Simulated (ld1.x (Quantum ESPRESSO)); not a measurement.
# Debugging a pseudopotential input (Th, ld1.x (Quantum ESPRESSO) 7.5)

Command:

```bash
ld1.x < Th.in > Th.out
```

Input:

```
&input
   title='Th', zed=90., rel=2, dft='PBE', iswitch=3,
   config='[Rn] 5f0 6d2 7s1.75 7p0', rel_dist='average',
   nld=7, rlderiv=3.50, eminld=-4.0, emaxld=5.0, deld=0.02
 /
 &inputp
   pseudotype=2, tm=.true., lloc=0,
   nlcc=.false.,
   file_pseudopw='Th.UPF', file_wfcaegen='ae.wfc', file_wfcncgen='nc.wfc', file_beta='beta', file_chi='chi'
 /
4
6P  2  1   6.00   0.00  2.80  2.80  0.0
8D  3  2   2.00   0.00  3.10  3.10  0.0
5F  4  3   0.00   0.00  1.15  1.15  0.0
7S  1  0   1.75   0.00  3.20  3.20  0.0
 &test
   configts(1)='5f0 6p6 6d2 7s1.75 7p0'
 /
```

This is an input that runs to its end, with one change: label 6D replaced by a shell that config does not hold.

How does the run end?

The program refuses the input: "ld1_setup: no all electron for this ps".

```
Program LD1 v.7.5

 %%%%%%%%%%%%%%%%%%%%%%%%%%%%%%%%%%%%%%%%%%%%%%%%%%%%%%%%%%%%%%%%%%%%%%%%%%%%%%
     Error in routine ld1_setup (3):
     no all electron for this ps
 %%%%%%%%%%%%%%%%%%%%%%%%%%%%%%%%%%%%%%%%%%%%%%%%%%%%%%%%%%%%%%%%%%%%%%%%%%%%%%

     stopping ...
```
